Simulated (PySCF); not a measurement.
Family: anions inside Si20H20. All species are isolated molecules in the gas phase. Each species was relaxed from one start; no search for lower structures was made at this level.

Calculation: PySCF with PBE-D3(BJ)/def2-SVPD // B3LYP-D3(BJ)/def2-SVP. 

```json
[
 {"species": "[Cl@Si20H20]-", "HOMO (eV)": "-3.24"},
 {"species": "[F@Si20H20]-", "HOMO (eV)": "-3.22"},
 {"species": "[Br@Si20H20]-", "HOMO (eV)": "-3.25"},
 {"species": "[H@Si20H20]-", "HOMO (eV)": "-2.30"}
]
```
